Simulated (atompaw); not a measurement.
## Building the PAW (atompaw) potential for Os (LDA (PW92), scalar-relativistic).

The input file (atompaw 4.2.0.5):

```
Os 76
LDA-PW scalarrelativistic loggrid 2001 logderivrange -5 5 251
6 6 5 4 0 0
6 0 0
6 1 0
5 2 5
0 0 0
c
c
c
c
c
v
c
c
c
c
v
c
c
v
c
2
2.95 2.75 2.85 2.75
y
-0.55
n
y
-1.05
n
y
-2
n
custom polynom2 7 10 vanderbiltortho sinc
3 0 vpsmatchnc
2.95
2.95
2.95
2.95
2.95
2.95
PWSCFOUT
UPFDX 0.0125d0 UPFXMIN -7.d0 UPFZMESH 76.d0
END
```

Command:

```bash
atompaw < Os.input > Os.log
```

Resulting log (summary file):

```
Completed calculations for Os (AE)

 Exchange-correlation type: LDA, Perdew-Wang correlation

 Radial integration grid is logarithmic
 r0 =   9.0108695E-05 h =   6.8482608E-03   n =      2001 rmax =   8.0000000E+01

 Scalar relativistic calculation

 AEatom converged in  37 iterations
   nz     =  76.00
   delta  =       2.879513740109E-15

 All Electron Orbital energies:
  n  l      occupancy      energy
  1  0      2.0000000E+00 -5.4279517E+03
  2  0      2.0000000E+00 -9.4730695E+02
  3  0      2.0000000E+00 -2.2217008E+02
  4  0      2.0000000E+00 -4.8635173E+01
  5  0      2.0000000E+00 -9.0118543E+00
  6  0      0.0000000E+00 -2.2647380E+00
  2  1      6.0000000E+00 -8.2542826E+02
  3  1      6.0000000E+00 -1.8639191E+02
  4  1      6.0000000E+00 -3.6896449E+01
  5  1      6.0000000E+00 -5.9960910E+00
  6  1      0.0000000E+00 -1.6346722E+00
  3  2      1.0000000E+01 -1.4637022E+02
  4  2      1.0000000E+01 -2.2325410E+01
  5  2      5.0000000E+00 -2.5944653E+00
  4  3      1.4000000E+01 -6.1219563E+00

 Total energy
   Total                    :   -34483.89620726819703

 ---
 Completed calculations for Os (SC)

 Exchange-correlation type: LDA, Perdew-Wang correlation

 Radial integration grid is logarithmic
 r0 =   9.0108695E-05 h =   6.8482608E-03   n =      2001 rmax =   8.0000000E+01

 Scalar relativistic calculation

 SCatom converged in   5 iterations
   nz     =  76.00
   delta  =       8.919333204897E-17

 Valence Electron Orbital energies:
  n  l      occupancy      energy
   6  0      0.0000000E+00 -2.2647380E+00
   6  1      0.0000000E+00 -1.6346722E+00
   5  2      5.0000000E+00 -2.5944653E+00

 Total energy
   Total                    :   -34483.89620727329748
   Valence                  :     -673.19273699910298

 PAW parameters:
       lmax =            2
         rc =    2.9682838172955499
        irc =         1520
   rc_shape =    2.7528884398950519
    rc_vloc =    2.8683632900909446
    rc_core =    2.7528884398950519
   Vloc: VPS match (norm-conservation) with l= 3;e=   0.0000E+00
   Projector type: improved polynomial pseudization + Vanderbilt ortho.
   Sinc^2 compensation charge shape zeroed at   2.7529E+00

 Number of basis functions     6
 No.   n  nodes  l      Energy         Cp coeff         Occ
  1    6    5    0   -0.2264738E+01  0.5423065E+01  0.0000000E+00
  2  999    6    0   -0.5500000E+00  0.7651963E+00  0.0000000E+00
  3    6    4    1   -0.1634672E+01  0.1352364E+03  0.0000000E+00
  4  999    5    1   -0.1050000E+01  0.2322340E+02  0.0000000E+00
  5    5    2    2   -0.2594465E+01  0.5429691E+01  0.5000000E+01
  6  999    3    2   -0.2000000E+01 -0.4831161E+01  0.0000000E+00

 Eigenvalues of overlap operator (in the basis of projectors):
    1        3.85504145E-01
    2        3.96055079E-01
    3        6.18902245E+00
    4        1.77582226E+01
    5        8.27339888E+02
    6        2.59395479E+03

 Orbital leakage outside PAW augmentation regions
   orb  is_core?  %out_of_sphere
   1 0    T           0.00
   2 0    T           0.00
   3 0    T           0.00
   4 0    T          -0.00
   5 0    T           0.01
   6 0    F          23.02
   2 1    T          -0.00
   3 1    T           0.00
   4 1    T           0.00
   5 1    T           0.08
   6 1    F          46.23
   3 2    T           0.00
   4 2    T           0.00
   5 2    F           3.24
   4 3    T           0.00

 Summary of PAW energies
   Total valence energy     :   -673.19276009174689
   Smooth energy            :      8.63224565402609
   One center               :   -681.82500574577296
   Smooth kinetic           :      1.90653270077579
   Vloc energy              :     -0.24493695784993
   Smooth exch-corr         :     -0.51732060496960
   One-center xc            :   -654.31493015595947
```

Note: ghost state, extra bound levels that the all-electron valence spectrum of the same l lacks: s at -48.4 eV. A true bound ghost makes a file unfit for plane-wave use.

The run took about 15 s on one core of a shared server CPU.
